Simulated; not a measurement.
All-electron atom: Ar in [Ar]. Calculated with a radial shooting solver on a logarithmic mesh with Libxc functionals: non-relativistic Kohn-Sham, LDA (Slater exchange, Perdew-Wang correlation), spin-polarised, spherical densities, point nucleus.

Normalised radial functions P(r) = r R(r), r in bohr:

```
   r/bohr * 2p, o 3s (the largest magnitude, 1.55, reaches the edge; | marks zero, & curves that meet)
 0.005776                             *o
 0.008345                             * o
  0.01196                             * o
  0.01728                             |* o
  0.02477                             | * o
  0.03579                             |  *o
   0.0513                             |   o*
  0.07412                             |  o     *
   0.1062                             |o             *
   0.1535                          o  |                    *
     0.22                      o      |                         *
   0.3179                     o       |                          *
   0.4556                          o  |                     *
   0.6583                             |     o      *
   0.9436                             |    *        o
    1.363                             |*             o
    1.954                             *         o
    2.823                             *   o
    4.047                             *o
    5.847                             &
```

2p: eigenvalue -229.75 eV, 0 radial nodes, <r> = 0.378 bohr, 90 % of the charge inside 0.627 bohr. 3s: eigenvalue -24.034 eV, 2 radial nodes at r = 0.115, 0.520 bohr, <r> = 1.41 bohr, 90 % of the charge inside 2.15 bohr.

The run behind this needed 0.2 s on one thread (processor not recorded).
